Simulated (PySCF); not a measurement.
# What settings do to a single point of Th(CH3)4

The sound run of Th(CH3)4 (singlet) uses PySCF 2.14.0, RKS TPSS, Th Stuttgart RSC 1997 with ECP60, C def2-SVP, H def2-SVP; non-relativistic Hamiltonian with scalar-relativistic core potentials where named; density fitting; no spin-orbit coupling, grid (50, 194), threshold 1e-8 Eh and 55 cycles, at the relaxed geometry:

```xyz
17

Th    0.0000    0.0000    0.0022
C     1.4655    1.3727    1.4268
H     1.3436    2.4605    1.2288
H     1.2588    1.2249    2.5099
H     2.5438    1.1441    1.2776
C    -1.4655   -1.3727    1.4268
H    -1.3436   -2.4605    1.2288
H    -1.2588   -1.2249    2.5099
H    -2.5438   -1.1441    1.2776
C     1.3707   -1.4696   -1.4193
H     1.2222   -1.2654   -2.5027
H     2.4593   -1.3530   -1.2228
H     1.1362   -2.5462   -1.2665
C    -1.3707    1.4696   -1.4193
H    -1.2222    1.2654   -2.5027
H    -2.4593    1.3530   -1.2228
H    -1.1362    2.5462   -1.2665
```

There Th1 has a Mulliken charge of 0.84 e and the dipole about the centre of mass is 0.01 D. Each run below changes one thing and starts from free metal ions and neutral atoms unless it says otherwise; with 55 cycles, smearing, a level shift and second-order steps follow where DIIS fails, and their cycles count. Energy shifts count from the sound run. On f atoms grids over 110 angular points are at least (60, 302).

| change | outcome | cycles | energy shift (eV) | largest force component (eV/Å) | charge on Th1 (e) | dipole about the centre of mass (D) |
| --- | --- | --- | --- | --- | --- | --- |
| all coordinates × 0.94 | converged | 8 | 1.51 | 2.47 | 0.58 | 0.01 |
| grid (15, 26) | converged | 9 | 0.93 | 1.53 | 0.66 | 0.01 |

Q: How does the run with this change end: start from a density of up to 30 smeared cycles (not counted)?

A: outcome converged, cycles 7, energy shift (eV) 0.0000, largest force component (eV/Å) 0.01, charge on Th1 (e) 0.84, dipole about the centre of mass (D) 0.01.

Unsound on purpose, so not properties of the compound: grid (15, 26).

Forces carry noise of the integration grid, about 0.01 to 0.03 eV/Å.

No frequency check is given that shows the relaxed geometry to be a minimum. No other spin state of this charge was computed.

Run times: 5 timed runs behind this (inputs of 17 atoms) needed 9.3 s to 8 min of wall time each (median 19 s), on 4 threads of Arm Neoverse V1. The hosts were shared with other jobs, which can slow a run.
